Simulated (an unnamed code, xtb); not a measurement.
**C3H8FGaO: which of two isomers lies lower**

We compare a, `CO[C@@H](F)[GaH][CH3]`, a singlet, with b, `CO[CH2][Ga]([CH3])[F]`, a singlet. Both are isolated molecules in the gas phase, relaxed with PBE0-D3(BJ)/def2-SVP; the shapes shown needn't be the lowest conformers.

a (Å):

```xyz
14

C     0.4643   -2.7869    0.7416
C    -0.3999   -1.4660   -1.0119
C    -2.2601    1.3193   -0.5825
F    -1.6172   -2.1334   -1.0955
Ga   -0.6149    0.5091   -1.2753
O     0.0799   -1.5117    0.2813
H     1.2489   -3.2206    0.0940
H     0.8635   -2.6676    1.7573
H    -0.3955   -3.4754    0.7684
H     0.2813   -2.0104   -1.6984
H     0.5654    1.3171   -1.9346
H    -2.2853    2.4125   -0.6886
H    -2.3637    1.0618    0.4841
H    -3.1332    0.8897   -1.0996
```

b (Å):

```yaml
atoms:
  - { symbol: C, position_ang: [-1.5787, -0.7631, 0.1807] }
  - { symbol: C, position_ang: [-0.2268, 0.9874, -0.5340] }
  - { symbol: C, position_ang: [2.3789, -0.9884, 1.0125] }
  - { symbol: F, position_ang: [2.5811, 0.3938, -1.7881] }
  - { symbol: Ga, position_ang: [1.5427, 0.0916, -0.3836] }
  - { symbol: O, position_ang: [-1.1478, 0.5344, 0.4224] }
  - { symbol: H, position_ang: [-2.2491, -1.0651, 0.9975] }
  - { symbol: H, position_ang: [-0.7281, -1.4817, 0.1449] }
  - { symbol: H, position_ang: [-2.1248, -0.8514, -0.7800] }
  - { symbol: H, position_ang: [-0.6228, 0.8981, -1.5661] }
  - { symbol: H, position_ang: [-0.0664, 2.0639, -0.3563] }
  - { symbol: H, position_ang: [3.3488, -0.5511, 1.2946] }
  - { symbol: H, position_ang: [2.5720, -1.9995, 0.6208] }
  - { symbol: H, position_ang: [1.7448, -1.0691, 1.9066] }
```

**Question.** Estimate E(b) − E(a) at the level CCSD(T)/def2-SVP + ΔMP2/def2-TZVPP.

**Answer.** Calculated at CCSD(T)/def2-SVP + ΔMP2/def2-TZVPP: E(b) − E(a) = −39.1 kcal/mol, so structure b lies lower.

How the difference moves with the method:

```json
{"level": "PBE0-D3(BJ)/def2-SVP", "geometry": "PBE0-D3(BJ)/def2-SVP", "E(b) − E(a) (kcal/mol)": "−35.7", "departure from the last row (kcal/mol)": "+3.4", "job, with rough time for the two": "optimisation, 100 s"}
{"level": "HF/def2-SVP", "geometry": "PBE0-D3(BJ)/def2-SVP", "E(b) − E(a) (kcal/mol)": "−35.3", "departure from the last row (kcal/mol)": "+3.7", "job, with rough time for the two": "part of the CCSD(T) run"}
{"level": "MP2/def2-SVP", "geometry": "PBE0-D3(BJ)/def2-SVP", "E(b) − E(a) (kcal/mol)": "−39.9", "departure from the last row (kcal/mol)": "−0.8", "job, with rough time for the two": "part of the CCSD(T) run"}
{"level": "CCSD(T)/def2-SVP", "geometry": "PBE0-D3(BJ)/def2-SVP", "E(b) − E(a) (kcal/mol)": "−37.6", "departure from the last row (kcal/mol)": "+1.5", "job, with rough time for the two": "single point"}
{"level": "CCSD(T)/def2-SVP + ΔMP2/def2-TZVPP", "geometry": "PBE0-D3(BJ)/def2-SVP", "E(b) − E(a) (kcal/mol)": "−39.1", "departure from the last row (kcal/mol)": "", "job, with rough time for the two": "single point, 67 s"}
```

As drawn, b has 1 F–Ga, 1 C–H in place of 1 C–F, 1 Ga–H.

None of the levels shown reverses the order. The largest departure from CCSD(T)/def2-SVP + ΔMP2/def2-TZVPP is that of HF/def2-SVP, 3.7 kcal/mol. Levels run at GFN2-xTB geometries aren't shown. The last row adds to CCSD(T) the change of the MP2 difference between the two basis sets, here −1.5 kcal/mol.

With thermal terms from frequencies at re-optimised GFN2-xTB minima (ideal gas, soft modes damped towards free rotors, one conformer each, 298.15 K, 1 atm): the zero-point term adds +2.0 kcal/mol; ΔH is −36.9 and ΔG −37.6 kcal/mol.

The correlated steps freeze 14 core orbitals; the filled d shell of Ga is correlated, in a basis made for valence electrons. Mirror images aren't counted in ΔG. Programs: unnamed code, xtb 6.7.1; the last row on 2 threads of Intel(R) Xeon(R) 6975P-C (Granite Rapids) on a shared host.
